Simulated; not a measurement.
Spin polarisation of the 6d5 shell in Bh. Start: [Rn] 5f14 6d(up 2.5, down 2.5) 7s2; electrons of 6d are moved from spin down to spin up, other shells keep equal spins. Calculated with a radial shooting solver on a logarithmic mesh with Libxc functionals: scalar-relativistic Kohn-Sham, PBE, spin-polarised, spherical densities, finite nucleus; Fermi nuclear charge, rms radius of each element as measured or else 0.836 A^(1/3) + 0.57 fm. Estimate the energy gained and the exchange splitting at a moment of 5 Bohr magnetons.

Answer. At moment 5 the spin-polarisation energy is -3.270 eV and the 6d exchange splitting 2.618 eV, that is 0.524 eV per Bohr magneton; E = -I m^2/4 would give I = 0.523 eV.

Of two timed runs behind this, the shorter took 0.4 s of wall time and the longer 0.41 s, on one thread (processor not recorded).
